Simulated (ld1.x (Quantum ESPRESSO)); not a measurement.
**Scattering properties, PAW potential for tin (Sn)**

ld1.x (Quantum ESPRESSO) 7.5 input, shortened:

```
&input
   title='Sn', zed=50., rel=1, dft='PZ', iswitch=3,
   config='[Kr] 4d10 5s2 5p2'
 /
 &inputp
   pseudotype=3, lpaw=.true., tm=.true., lloc=-1, rcloc=2.20,
   nlcc=.true., new_core_ps=.true., rcore=1.35,
   which_augfun='PSQ', rmatch_augfun_nc=.true.
 /
4
5S  1  0   2.00   0.00  2.05  2.15  0.0
5S  1  0   0.00   4.35  2.05  2.15  0.0
5P  2  1   2.00   0.00  1.92  2.04  0.0
5P  2  1   0.00   0.90  1.92  2.04  0.0
 &test
   configts(1)='5s2 5p2'
 /
```

The phase is arctan(r·u′/u) with u = r·R(r), unwrapped; energies in Ry, scanned from -3 to 5 Ry. A pole is an energy at which the radial function vanishes at the test radius. The pseudo phase is shifted by a multiple of π to meet the all-electron one at the reference energy, and phase errors are pseudo minus all-electron; the curves can meet again beyond the range given. Levels narrower than the energy grid can be missing from the lists of poles.

| channel | radius (bohr) | reference energy (Ry) | poles, all-electron | poles, pseudo | unbroken range about the reference energy with phases within 0.05 rad | phase error 1 Ry above the reference energy (rad) |
| --- | --- | --- | --- | --- | --- | --- |
| s | 2.38 | -0.79 | 1.31 | 1.31 | the whole range | -0.000 |
| p | 2.38 | -0.28 | 2.77 | 2.65, 3.67 | below 3.1 | +0.000 |

Phases in the s channel:

```
E (Ry)  all-electron  pseudo
 -3.00         1.224   1.224
 -2.52         1.153   1.153
 -2.04         1.027   1.026
 -1.56         0.745   0.745
 -1.08        -0.010  -0.010
 -0.60        -0.912  -0.912
 -0.12        -1.274  -1.274
  0.36        -1.428  -1.428
  0.84        -1.514  -1.514
  1.32        -1.572  -1.572
  1.80        -1.616  -1.617
  2.28        -1.655  -1.655
  2.76        -1.693  -1.693
  3.24        -1.733  -1.733
  3.72        -1.782  -1.782
  4.20        -1.846  -1.846
  4.68        -1.942  -1.942
```

The calculation behind this took 1.1 s on one thread (processor not recorded).
